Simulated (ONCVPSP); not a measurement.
# Kr (Z = 36) ONCV: all-electron and pseudo phase curves

* Element: krypton
* Generator: ONCVPSP 4.0.1
* Type: optimised norm-conserving Vanderbilt (ONCV)
* Functional: PBE
* Relativity: scalar-relativistic
* Frozen core: [Ar]
* Valence charge: 18
* Reference configuration: 3d10 4s2 4p6
* Partial waves: 4s: rc 1.35 bohr, ncon 4, nbas 7, qcut 4.3 1/bohr, 1 projector; 4p: rc 1.30 bohr, ncon 4, nbas 7, qcut 6.7 1/bohr, 3 projectors, debl 0.4 Ha; 3d: rc 0.55 bohr, ncon 5, nbas 8, qcut 20 1/bohr, 3 projectors, debl 1.05 Ha
* Local potential: polynomial inside 0.45 bohr (lpopt 3, dvloc0 0 Ha)
* Core correction: Teter function, fcfact 2.25, rcfact 1.8

In the d channel the program set the typed energies aside and used -2.991, 0.250, 1.300 Ha.

The phase is arctan(r·R′/R) of the radial function R(r), unwrapped; energies in Ha, scanned from -4 to 5 Ha. A pole is an energy at which the radial function vanishes at the test radius. The pseudo phase is shifted by a multiple of π to meet the all-electron one at the reference energy, and phase errors are pseudo minus all-electron; the curves can meet again beyond the range given. Levels narrower than the energy grid can be missing from the lists of poles.

```csv
channel,radius (bohr),reference energy (Ha),"poles, all-electron","poles, pseudo",unbroken range about the reference energy with phases within 0.05 rad,phase error 1 Ha above the reference energy (rad)
s,1.37,-0.85,3.46,2.22,below 1.7,-0.009
p,1.32,-0.34,none,4.89,the whole range,+0.000
d,0.56,-2.99,none,none,the whole range,+0.000
```

Note: ghosts flagged at negative energy: s at -677.6 eV, p at -591.6 eV, p at -220.7 eV, d at -310.1 eV; GHOST(+) flags only above 600 eV. A true bound ghost makes a file unfit for plane-wave use.

Phases in the s channel:

```csv
E (Ha),all-electron,pseudo
-3.98,1.041,1.021
-3.74,0.998,0.976
-3.50,0.947,0.923
-3.26,0.883,0.859
-3.02,0.806,0.780
-2.78,0.708,0.681
-2.54,0.585,0.557
-2.30,0.429,0.402
-2.06,0.236,0.212
-1.82,0.012,-0.007
-1.58,-0.228,-0.239
-1.34,-0.458,-0.463
-1.10,-0.658,-0.659
-0.86,-0.822,-0.822
-0.62,-0.953,-0.953
-0.38,-1.056,-1.058
-0.14,-1.138,-1.143
0.10,-1.205,-1.213
0.34,-1.260,-1.271
0.58,-1.305,-1.321
0.82,-1.344,-1.365
1.06,-1.377,-1.404
1.30,-1.406,-1.439
1.54,-1.432,-1.473
1.78,-1.455,-1.506
2.02,-1.475,-1.540
2.26,-1.494,-1.577
2.50,-1.511,-1.621
2.74,-1.528,-1.677
2.98,-1.543,-1.759
3.22,-1.557,-1.906
3.46,-1.571,-2.264
3.70,-1.584,-3.266
3.94,-1.597,-4.054
4.18,-1.609,-4.317
4.42,-1.622,-4.435
4.66,-1.635,-4.502
4.90,-1.647,-4.547
```

Run time: the ONCVPSP run behind this needed 5.2 s of wall time on one thread (processor not recorded).
